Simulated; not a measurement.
Minus the highest occupied eigenvalue as an estimate of the ionisation energy, Fm40+ to Fm59+. The LB94 potential has the -1/r tail that LDA and GGA lack but no energy functional. All-electron calculation, scalar-relativistic Kohn-Sham, LB94 model potential, spin-polarised, spherical densities, finite nucleus; open shells are filled with parallel spins first (spin-orbit coupling, left out, can overturn this in heavy ions); Fermi nuclear charge, rms radius 5.89 fm (estimated from 0.836 A^(1/3) + 0.57 fm). Program: a radial shooting solver on a logarithmic mesh with Libxc functionals.

\begin{tabular}{lrrrrrr}
species & configuration & HOMO & -e(HOMO) (eV) & <r> (bohr) & IE, NIST (eV) & kind \\ \hline
Fm40+ & [Kr] 4d10 4f14 & 4f & 1911.5 & 0.292 & 1770 & theory \\
Fm41+ & [Kr] 4d10 4f13 & 4f down & 1985.8 & 0.289 & 1850 & theory \\
Fm42+ & [Kr] 4d10 4f12 & 4f down & 2061.1 & 0.286 & 1940 & theory \\
Fm43+ & [Kr] 4d10 4f11 & 4f down & 2137.4 & 0.284 & 2030 & theory \\
Fm44+ & [Kr] 4d10 4f10 & 4f down & 2214.7 & 0.281 & 2120 & theory \\
Fm45+ & [Kr] 4d10 4f9 & 4f down & 2293.0 & 0.279 & 2210 & theory \\
Fm46+ & [Kr] 4d10 4f8 & 4f down & 2372.2 & 0.276 & 2300 & theory \\
Fm47+ & [Kr] 4d10 4f7 & 4f up & 2466.8 & 0.274 & 2390 & theory \\
Fm48+ & [Kr] 4d10 4f6 & 4f up & 2548.6 & 0.272 & 2490 & theory \\
Fm49+ & [Kr] 4d10 4f5 & 4f up & 2631.4 & 0.269 & 2590 & theory \\
Fm50+ & [Kr] 4d10 4f4 & 4f up & 2715.1 & 0.267 & 2680 & theory \\
Fm51+ & [Kr] 4d10 4f3 & 4f up & 2799.8 & 0.265 & 2760 & theory \\
Fm52+ & [Kr] 4d10 4f2 & 4f up & 2885.4 & 0.263 & 2850 & theory \\
Fm53+ & [Kr] 4d10 4f1 & 4f up & 2971.9 & 0.261 & 2950 & theory \\
Fm54+ & [Kr] 4d10 & 4d & 3437.3 & 0.283 & 3403 & theory \\
Fm55+ & [Kr] 4d9 & 4d down & 3518.2 & 0.281 & 3480 & theory \\
Fm56+ & [Kr] 4d8 & 4d down & 3599.6 & 0.280 & 3561 & theory \\
Fm57+ & [Kr] 4d7 & 4d down & 3681.7 & 0.278 & 3647 & theory \\
Fm58+ & [Kr] 4d6 & 4d down & 3764.3 & 0.277 & 3730 & theory \\
Fm59+ & [Kr] 4d5 & 4d up & 3859.0 & 0.275 & 3810 & theory \\
\end{tabular}

Reference values: NIST Atomic Spectra Database (exp. = measured, semi-emp. = semi-empirical, theory = theoretical value adopted there). Open shells are spherical and high-spin; term and fine-structure splittings are not resolved. Spin-orbit splitting is averaged out at the scalar-relativistic level.

Time and hardware: 20 timed runs behind this took 0.19 to 0.26 s of wall time each (median 0.21 s), on one thread (processor not recorded).
